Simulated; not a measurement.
Reaction (formal exchange of groups at a C–B bond): `BC1[SiH2][SiH2]1` + `BC` → `CBC1[SiH2][SiH2]1` + BH₃

Program: an electronic-structure code. Geometries: PBE0-D4/def2-TZVP. ΔE: electronic, gas phase. CCSD(T)/CBS is the MP2 limit (def2-TZVPP, def2-QZVPP) plus CCSD(T) − MP2 in def2-TZVPP, frozen cores. This one scheme is used for every species. DFT in def2-TZVPP. B3LYP here is the variant with VWN-RPA as its local correlation; programs differ in this. Each species was taken in one conformer, which may not be the lowest.

Question: Is it downhill or uphill in electronic energy at CCSD(T)/CBS, and by how much? (Best estimate.)

Answer: The calculation gave: Uphill: ΔE = +4.3 kJ/mol.

Question: What do these levels give: revPBE-D4, BLYP-D4, r2SCANh-D4, ωB97M-V, PBE, B3LYP, r2SCANh, HF/def2-SVP, SCS-MP2/def2-TZVPP, CCSD(T)/def2-TZVPP, MP2/def2-QZVPP, SCS-MP2/def2-QZVPP? (Estimate.)

Answer: Computed: revPBE-D4 9.1, BLYP-D4 7.6, r2SCANh-D4 8.4, ωB97M-V 6.5, PBE 14.3, B3LYP 9.6, r2SCANh 9.6, HF/def2-SVP -1.6, SCS-MP2/def2-TZVPP 1.6, CCSD(T)/def2-TZVPP 3.2, MP2/def2-QZVPP 3.3, SCS-MP2/def2-QZVPP 2.3 kJ/mol.

Question: What do rigid-rotor, harmonic-oscillator terms from PBE0-D4/def2-TZVP frequencies (298.15 K, 1 bar) make of the CCSD(T)/CBS value? (An estimate is asked.)

Answer: The calculation gave: ΔZPE = -2.7 kJ/mol, ΔH = +3.8 kJ/mol, ΔS = -5 J/(mol·K), ΔG = +5.3 kJ/mol. Modes under 50 cm⁻¹ make the entropy rough.

Largest T1 diagnostic among the species: 0.014.

In def2-TZVPP, CCSD(T) changes the Hartree–Fock value by +3.9 kJ/mol (the triples alone add +0.8 kJ/mol) and MP2 changes it by +3.3 kJ/mol. From BLYP to BHLYP (50 % exact exchange), in def2-TZVPP and without D4, ΔE moves by −6.5 kJ/mol.

Wall-clock times of runs on species here (4 to 14 atoms): revPBE-D4/def2-TZVPP single point (4 runs), 0.5 to 3.2 s each; PBE-D4/def2-TZVPP single point (4 runs), 0.65 to 3.9 s each; r2SCANh-D4/def2-TZVPP single point (4 runs), 0.75 to 8 s each; B97M-V/def2-TZVPP single point (4 runs), 1.1 to 15 s each; MP2/def2-QZVPP single point (2 runs), 31 to 33 s each; CCSD(T)/def2-TZVPP single point (4 runs), 0.85 s to 12 min each. They ran on 2 to 4 threads of Arm Neoverse V2 (where recorded). Some hosts were shared, and the program was a development build.
